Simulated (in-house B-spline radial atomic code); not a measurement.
Whole-atom quantities along the 57-electron series, configuration 1s2 2s2 2p6 3s2 3p6 3d10 4s2 4p6 4d10 4f5/2(6) 4f7/2(5). Breit and QED terms are first order and not part of the total energy; the density at the nucleus is averaged over the nuclear charge. Computed with a B-spline radial code for spherical atoms: Dirac-Hartree-Fock, jj configuration that fills j = l - 1/2 first, finite nuclei.

For ions that NIST doesn't list, the configuration is carried over from the isoelectronic series.

| ion | Z | E/Z² (Eh) | Σ<r²> (bohr²) | n(0)/Z³ (bohr⁻³) | Lamb diamagnetic shielding (ppm) | repulsion over attraction | Breit energy (eV) | vacuum polarisation (eV) |
| --- | --- | --- | --- | --- | --- | --- | --- | --- |
| Cf41+ | 98 | -3.3452 | 3.3718 | 9.4079 | 14674.5 | 0.097832 | 1238.08 | -317.13 |
| Es42+ | 99 | ? | ? | ? | ? | ? | ? | ? |
| Fm43+ | 100 | ? | ? | ? | ? | ? | ? | ? |
| Md44+ | 101 | -3.3991 | 3.0664 | 11.008 | 15496.4 | 0.09409 | 1383.83 | -383.78 |
| No45+ | 102 | -3.4175 | 2.9735 | 11.627 | 15782.8 | 0.092853 | 1435.56 | -409.17 |
| Lr46+ | 103 | -3.4359 | 2.8846 | 12.227 | 16075.2 | 0.091627 | 1488.89 | -436.06 |
| Rf47+ | 104 | -3.4546 | 2.7995 | 12.93 | 16375.4 | 0.0904 | 1544.01 | -465.12 |
| Db48+ | 105 | -3.4735 | 2.7179 | 13.683 | 16683.2 | 0.089178 | 1600.91 | -496.24 |
| Sg49+ | 106 | -3.4927 | 2.6397 | 14.49 | 16998.9 | 0.087961 | 1659.68 | -529.59 |
| Bh50+ | 107 | ? | ? | ? | ? | ? | ? | ? |
| Hs51+ | 108 | -3.5318 | 2.4925 | 16.314 | 17656.4 | 0.085532 | 1783.15 | -603.91 |
| Mt52+ | 109 | -3.5517 | 2.4233 | 17.198 | 17997.1 | 0.084331 | 1847.86 | -644.48 |
| Ds53+ | 110 | -3.5719 | 2.3567 | 18.192 | 18348.4 | 0.083129 | 1914.79 | -688.27 |
| Rg54+ | 111 | -3.5925 | 2.2927 | 19.348 | 18711.4 | 0.081922 | 1984.13 | -735.86 |

**Question.** Fill in the row of Es42+.

**Answer.** E/Z² (Eh): -3.363; Σ<r²> (bohr²): 3.2653; n(0)/Z³ (bohr⁻³): 9.9183; Lamb diamagnetic shielding (ppm): 14942.8; repulsion over attraction: 0.096577; Breit energy (eV): 1285.16; vacuum polarisation (eV): -337.93.

**Question.** Fill in the row of Fm43+.

**Answer.** E/Z² (Eh): -3.381; Σ<r²> (bohr²): 3.1636; n(0)/Z³ (bohr⁻³): 10.429; Lamb diamagnetic shielding (ppm): 15216.4; repulsion over attraction: 0.095332; Breit energy (eV): 1333.71; vacuum polarisation (eV): -360.03.

**Question.** Fill in the row of Bh50+.

**Answer.** E/Z² (Eh): -3.5121; Σ<r²> (bohr²): 2.5646; n(0)/Z³ (bohr⁻³): 15.355; Lamb diamagnetic shielding (ppm): 17322.9; repulsion over attraction: 0.086746; Breit energy (eV): 1720.39; vacuum polarisation (eV): -565.36.

**Question.** With what power of Z does the column «Breit energy (eV)» change over this range?

**Answer.** A fit of the logarithm of its size against log Z from Z = 98 to 111 has slope 3.78.

Cost: 14 timed runs behind this took 0.52 to 1.9 s of wall time each (median 0.74 s), on one thread (processor not recorded).
